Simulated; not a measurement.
Reactions of BrH₆NSi₂, SMILES `N[SiH]([SiH3])Br`.

Computed with an electronic-structure code on PBE0-D4/def2-TZVP structures; ΔE is electronic, products minus reactants. CCSD(T)/CBS adds triple-zeta CCSD(T) − MP2 to the extrapolated MP2 energy (def2 sets, frozen cores). This one scheme is used for every species. Functionals use def2-TZVPP. B3LYP here is the variant with VWN-RPA as its local correlation; programs differ in this. For Br outer-core shells are correlated without core-valence functions, which leaves a few kJ/mol of doubt a bond. Scalar relativity is left out up to krypton. Each species was taken in one conformer, which may not be the lowest.

```
                                              reaction  B3LYP-D4 (kJ/mol)  r2SCAN-D4 (kJ/mol)  MP2/CBS(def2) (kJ/mol)  B2PLYP (kJ/mol)
 `N[SiH]([SiH3])Br` + CH₃SH → `CS[SiH](N)[SiH3]` + HBr                 40                  41                      42               46
    `N[SiH]([SiH3])Br` + NH₃ → `N[SiH](N)[SiH3]` + HBr                 53                  56                      61               53
`N[SiH]([SiH3])Br` + `C=N` → `C=N[SiH](N)[SiH3]` + HBr                 62                  66                      69               63
    `N[SiH]([SiH3])Br` + CH₃OH → `N[SiH](Br)CO` + SiH₄                  2                   2                      -3                0
```

(1) Give the CCSD(T)/CBS values in the same order. (Best estimate.)

Largest T1 diagnostic: 0.013, for `C=N[SiH](N)[SiH3]`.

Results:

(1) The calculation gave: 42, 56, 67, 1 kJ/mol.

Wall-clock times of runs on species here (2 to 14 atoms): PBE0-D4/def2-TZVPP single point (11 runs), 0.35 to 6.5 s each on 2 to 4 threads, plus one NVIDIA H100 GPU for one of the runs; PBE0-D4/def2-TZVP vibrational analysis (8 runs), 3.5 s to 2.1 min each on 2 to 4 threads. They ran on various AMD EPYC, Arm Neoverse and Intel Xeon processors (where recorded). Some hosts and some GPUs were shared with other jobs. The program was a development build.
